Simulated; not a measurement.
RhPh(CO)4 (C10H5O4Rh). Charge 0, multiplicity 3. Geometry r2SCAN-D4/def2-SVP; atoms count from 1.

```xyz
20

Rh    0.401    0.076    1.841
C    -0.056    0.035   -0.219
C     1.028   -0.028   -1.111
C     0.812   -0.159   -2.489
C    -0.489   -0.215   -2.996
C    -1.573   -0.145   -2.117
C    -1.358   -0.024   -0.739
H     2.059    0.030   -0.745
H     1.671   -0.211   -3.166
H    -0.656   -0.310   -4.073
H    -2.597   -0.189   -2.503
H    -2.228    0.012   -0.074
C     1.333   -0.140    3.575
O     1.844   -0.262    4.591
C    -1.328    0.836    2.370
O    -2.335    1.319    2.608
C     1.310    1.871    1.414
O     2.199    2.327    0.836
C    -0.160   -1.898    1.717
O     0.122   -2.926    1.280
```

In the def2 sets Rh takes a core potential; there is no spin–orbit coupling. At PBE0-D4/def2-TZVP a singlet of charge 0 lies 2.09 eV below the triplet, each at its own geometry.

(1) Estimate the Mulliken populations from the PBE0/def2-TZVP orbitals of the program.

(2) Where does the spin sit?

(3) And the Mayer bond orders between heavy atoms (over 0.3)?

## Answers

(1) 
| atom | charge (e) | spin (α − β) | d electrons |
| --- | --- | --- | --- |
| Rh1 | 0.05 | 1.11 | 7.58 |
| C2 | 0.28 | 0.05 | – |
| C3 | -0.20 | 0.01 | – |
| C4 | -0.11 | 0.01 | – |
| C5 | -0.12 | 0.00 | – |
| C6 | -0.12 | 0.00 | – |
| C7 | -0.28 | -0.01 | – |
| H8 | 0.13 | 0.00 | – |
| H9 | 0.11 | 0.00 | – |
| H10 | 0.12 | 0.00 | – |
| H11 | 0.11 | 0.00 | – |
| H12 | 0.11 | 0.00 | – |
| C13 | 0.05 | 0.04 | – |
| O14 | -0.04 | 0.02 | – |
| C15 | 0.06 | 0.14 | – |
| O16 | -0.04 | -0.03 | – |
| C17 | 0.00 | 0.26 | – |
| O18 | -0.08 | 0.08 | – |
| C19 | 0.02 | 0.24 | – |
| O20 | -0.07 | 0.08 | – |
Mulliken values depend strongly on the basis.

(2) Summed by element: Rh 1.11, C 0.74, H 0.01, O 0.15, of 2 unpaired in all. Largest on single atoms: Rh1 1.11, C17 0.26, C19 0.24.

(3) Rh1–C2 0.75 (2.11 Å); Rh1–C13 0.87 (1.98 Å); Rh1–C15 0.92 (1.96 Å); Rh1–C17 0.80 (2.06 Å); Rh1–C19 0.79 (2.06 Å); C2–C3 1.36 (1.40 Å); C2–C7 1.36 (1.40 Å); C3–C4 1.42 (1.40 Å); C4–C5 1.42 (1.40 Å); C5–C6 1.42 (1.40 Å); C6–C7 1.44 (1.40 Å); C13–O14 2.33 (1.14 Å); C15–O16 2.34 (1.14 Å); C17–O18 2.28 (1.15 Å); C19–O20 2.30 (1.15 Å).
